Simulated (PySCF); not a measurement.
These compounds are isomers of formula C$_{8}$H$_{11}$P.

A. `InChI=1S/C8H11P/c1-6-4-9-5-7(2)8(6)3/h4-5H,1-3H3`
B. SMILES CPc1ccccc1C
C. SMILES C(C)(C)c1cccpc1
D. SMILES CCc1cpccc1C
E. `InChI=1S/C8H11P/c1-7(2)8-3-5-9-6-4-8/h3-7H,1-2H3`
F. SMILES CCc1ccpc(C)c1

Spectrum 1. 1H NMR (500 MHz, computed): δ 9.15 (m, 1H), 9.05 (m, 1H), 8.14 (m, 1H), 7.60 (m, 1H), 2.68 (sept, 1H), 1.34 (d, 6H). 13C{1H} NMR (computed): δ 162.3 (CH), 160.7 (CH), 159.8 (C), 139.5 (CH), 134.9 (CH), 42.7 (CH), 27.0 (CH3).

Spectrum 2. 1H NMR (500 MHz, computed): δ 9.05 (m, 1H), 7.98 (m, 1H), 7.86 (m, 1H), 2.91 (m, 3H), 2.76 (q, 2H), 1.24 (t, 3H). 13C{1H} NMR (computed): δ 180.9 (C), 166.0 (CH), 152.5 (C), 140.0 (CH), 136.4 (CH), 37.5 (CH2), 27.7 (CH3), 22.4 (CH3).

Spectrum 3. 1H NMR (500 MHz, computed): δ 7.90 (m, 1H), 7.54 (m, 1H), 7.48 (m, 1H), 7.38 (m, 1H), 4.08 (m, 1H), 2.73 (s, 3H), 1.25 (m, 3H). 13C{1H} NMR (computed): δ 146.1 (C), 145.8 (C), 140.7 (CH), 134.7 (CH), 134.5 (CH), 131.6 (CH), 22.7 (CH3), 11.9 (CH3).

Spectrum 4. 1H NMR (500 MHz, computed): δ 8.98 (m, 1H), 8.97 (m, 1H), 8.05 (m, 1H), 2.80 (q, 2H), 2.61 (s, 3H), 1.23 (t, 3H). 13C{1H} NMR (computed): δ 165.2 (CH), 163.1 (CH), 154.1 (C), 141.8 (CH), 141.2 (C), 34.6 (CH2), 25.0 (CH3), 19.2 (CH3).

Spectrum 5. 1H NMR (500 MHz, computed): δ 8.86 (m, 2H), 2.59 (s, 6H), 2.37 (s, 3H). 13C{1H} NMR (computed): δ 163.9 (CH), 146.9 (C), 141.5 (C), 28.6 (CH3), 19.4 (CH3).

Spectrum 6. 1H NMR (500 MHz, computed): δ 9.23 (m, 2H), 8.10 (m, 2H), 2.75 (sept, 1H), 1.33 (d, 6H). 13C{1H} NMR (computed): δ 166.0 (CH), 155.9 (C), 137.7 (CH), 42.4 (CH), 27.0 (CH3).

PySCF 2.14.0 with density-fitted response routines calculation with coordinates at the GFN2-xTB level and shielding tensors at PBE0/pcSseg-1 (GIAO); non-relativistic, rapidly exchanging positions averaged, in vacuum, a single conformation.

References, each an isolated molecule treated in the same way: TMS for 1H, 13C. Splittings of carbon signals by F and P are missing where no couplings were computed. Where no couplings were computed, multiplicities follow the n + 1 count of equivalent neighbours, and m marks all less simple cases (inequivalent or close neighbours, rings, F or P nearby). Shifts are as computed. Against solution values, carbons near 30 ppm lie about +3 ppm off and those near 130 ppm about +5 ppm. Of 1211 compounds with measured shifts, 218 miss one by over three times the rms of a fit or turn the order of signals round; such compounds aren't used in these exercises.

**Question.** Match each spectrum to its structure.

**Answer.** 1–C, 2–F, 3–B, 4–D, 5–A, 6–E.

- Spectrum 1 (C): 7 13C signals; δC 139.5 is an aromatic CH; δC 134.9 is an aromatic CH.
- Spectrum 2 (F): 8 13C signals; δC 136.4 is an aromatic CH; δC 37.5 is an sp3 CH2 on an aromatic ring.
- Spectrum 3 (B): 8 13C signals; δC 134.7 is an aromatic CH; δC 134.5 is an aromatic CH.
- Spectrum 4 (D): 8 13C signals; δC 34.6 is an sp3 CH2 on an aromatic ring; δC 25.0 is a methyl carbon on an aromatic ring.
- Spectrum 5 (A): 5 13C signals; δC 28.6 is a methyl carbon on an aromatic ring; δC 19.4 is a methyl carbon on an aromatic ring.
- Spectrum 6 (E): 5 13C signals; δC 137.7 is an aromatic CH; δC 42.4 is an sp3 CH on an aromatic ring.

Cost: 6 timed runs behind this (PBE0/pcSseg-1 NMR shielding; inputs of 20 atoms) took 35 s to 2.1 min of wall time each (median 43 s), on one thread of various Arm Neoverse and Intel Xeon processors (where recorded). Some hosts were shared with other jobs.
